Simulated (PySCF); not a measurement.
H$_{3}$NZn (SMILES [NH2][ZnH]), singlet, geometry from GFN2-xTB (such geometries of metal compounds can be far from the true shape).

PySCF was given this input:
```python
from pyscf import gto, scf, solvent

mol = gto.M(
    atom='''
Zn   -0.19755425   -0.03255506   -0.34431792
H    -1.14771805   -0.19598852   -1.46956082
N     0.69019226    0.11354142    1.21809065
H     1.26971952   -0.60242036    1.62601142
H     0.97328025    0.98027079    1.64645250
''',
    basis='def2-svp',
    verbose=3,
)

mf = scf.RHF(mol)
mf = mf.PCM()
mf.with_solvent.method = 'C-PCM'
mf.with_solvent.eps = 2.3741
mf.kernel()
```

Question: What does this run give for the nuclear repulsion energy, number of basis functions, HOMO energy, total energy?

Answer: 
```yaml
nuclear_repulsion_energy: 94.0240 Eh
number_of_basis_functions: 60
HOMO energy: -9.63 eV
total_energy: -1833.7017 Eh
```
